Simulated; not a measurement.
Values are calculated unless marked as measured or tabulated.
The osmium ion Os3+, 73 electrons, occupied as [Kr] 4d10 4f14 5s2 5p4 5d5 6s2 (not the ground configuration).

Code: a radial shooting solver on a logarithmic mesh with Libxc functionals. Model: Dirac Kohn-Sham, LDA (Slater exchange, Perdew-Wang correlation), spin-unpolarised, spherical densities, finite nucleus; open shells fill j = l - 1/2 first; Fermi nuclear charge, rms radius 5.4126 fm.

Energy parts (hartree):
part                       energy
total                 -17263.0856
kinetic                19581.3455
electron-nucleus      -43142.4366
Hartree                 6627.2094
exchange-correlation    -329.2040

Orbitals (lengths in bohr, moments of r in powers of bohr; <r^-3> diverges for s and p1/2):
orbital	occ.	eigenvalue (hartree)	<r^4>	<r^2>	<r^-3>	small-component weight
1s1/2	2	-2709.158	5.138e-07	0.0004342	-	8.25e-02
2s1/2	2	-472.9121	0.00007603	0.006593	-	1.88e-02
2p1/2	2	-453.1152	0.00004548	0.004687	-	1.89e-02
2p3/2	4	-396.9044	0.00006784	0.005882	17900	1.69e-02
3s1/2	2	-111.2646	0.002793	0.04297	-	6.21e-03
3p1/2	2	-102.3587	0.002449	0.03930	-	6.17e-03
3p3/2	4	-90.10343	0.003292	0.04582	4093	5.61e-03
3d3/2	4	-75.08283	0.002212	0.03535	711.3	5.50e-03
3d5/2	6	-72.42546	0.002419	0.03713	599.0	5.34e-03
4s1/2	2	-24.72301	0.06456	0.2109	-	2.08e-03
4p1/2	2	-20.98121	0.06977	0.2164	-	1.99e-03
4p3/2	4	-18.09347	0.09366	0.2509	964.9	1.77e-03
4d3/2	4	-11.92867	0.1165	0.2696	148.4	1.57e-03
4d5/2	6	-11.39340	0.1276	0.2823	122.2	1.51e-03
5s1/2	2	-4.89583	1.757	1.102	-	5.08e-04
5p1/2	2	-3.70957	2.495	1.296	-	4.34e-04
4f5/2	6	-3.57400	0.2906	0.3688	23.79	1.13e-03
4f7/2	8	-3.46997	0.3084	0.3794	22.66	1.11e-03
5p3/2	2	-3.22430	3.436	1.520	160.8	3.76e-04
5d3/2	4	-1.59658	10.36	2.529	15.85	2.30e-04
5d5/2	1	-1.54052	11.46	2.661	12.90	2.20e-04
6s1/2	2	-1.26481	51.78	6.040	-	1.07e-04
6p1/2	0	-0.97341	88.59	7.864	-	8.38e-05
6p3/2	0	-0.89585	114.7	8.974	26.28	7.52e-05
6d3/2	0	-0.52967	402.9	16.70	2.612	4.66e-05
6d5/2	0	-0.52029	429.8	17.26	2.194	4.57e-05
7s1/2	0	-0.51871	799.9	24.16	-	3.63e-05
5f5/2	0	-0.43017	327.0	14.01	0.3896	3.87e-05
5f7/2	0	-0.42861	333.2	14.16	0.3793	3.84e-05

The highest occupied level is 6s1/2 at -34.417 eV. The electron density at the nucleus is 1.669e+06 e/bohr^3.

Cost: the calculation behind this took 0.41 s (wall time) on one thread (processor not recorded).
